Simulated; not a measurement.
The gradient vanishes at this geometry of F2H4OSi2 (drawn as O[Si@@H](F)[SiH2]F) (point group C1).

```xyz
9

O     -1.2796     0.1600    -1.5878
Si    -0.5563    -0.7605    -0.4442
F      0.4400    -1.8154    -1.1206
Si     0.7174     0.5897     1.0076
F      1.5815    -0.3149     2.0131
H     -0.7446     0.7475    -2.1240
H     -1.6507    -1.5192     0.1988
H      1.6562     1.4473     0.2337
H     -0.1641     1.4653     1.8233
```
Charge 0, spin multiplicity 1.

### Question
Is this stationary point a minimum or a saddle point for PBE0/def2-TZVP, restricted? Give the evidence from the Hessian.

### Answer
Minimum. Modes (cm⁻¹): 42, 97, 189, 217, 272, 331, 430, 516, 730, 762, 813, 820 (the lowest ones). Another start of this set ends 0.020 eV lower at this level (same bonds; that end against this one: another conformation, F–Si–Si–O torsions 35° against 173°; C1).
